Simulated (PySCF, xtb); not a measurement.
Ga(Me)3(PH3) (C3H12GaP), SMILES P.[CH3][Ga]([CH3])[CH3] (of its parts, which are bonded in the computed structure), neutral, multiplicity 1.

Harmonic wavenumbers (cm⁻¹) from GFN2-xTB in xtb 6.7.1 at its own minimum, in rising order: 23, 52, 66, 73, 79, 98, 116, 124, 126, 129, 148, 155, 447, 509, 516, 543, 564, 572, 627, 648, 651, 1073, 1102, 1120, 1292, 1293, 1300, 1457, 1459, 1465, 1466, 1471, 1475, 2318, 2381, 2386, 2918, 2920, 2923, 2925, 2928, 2931, 2935, 2940, 2941.

Question: What does PBE-D3(BJ)/def2-SVP (PySCF 2.14.0) give at its own minimum? (Estimate from the structure and the level; the computed values follow.)

Answer: 59, 59, 71, 103, 106, 106, 139, 139, 145, 151, 281, 282, 496, 543, 543, 618, 633, 633, 712, 737, 737, 956, 1075, 1075, 1160, 1161, 1167, 1380, 1382, 1382, 1389, 1389, 1394, 2356, 2386, 2386, 2962, 2962, 2963, 3054, 3054, 3054, 3069, 3069, 3069. Paired by order, the mean absolute difference is 67 cm⁻¹ and the zero-point energies are 79.6 and 80.9 kcal/mol.
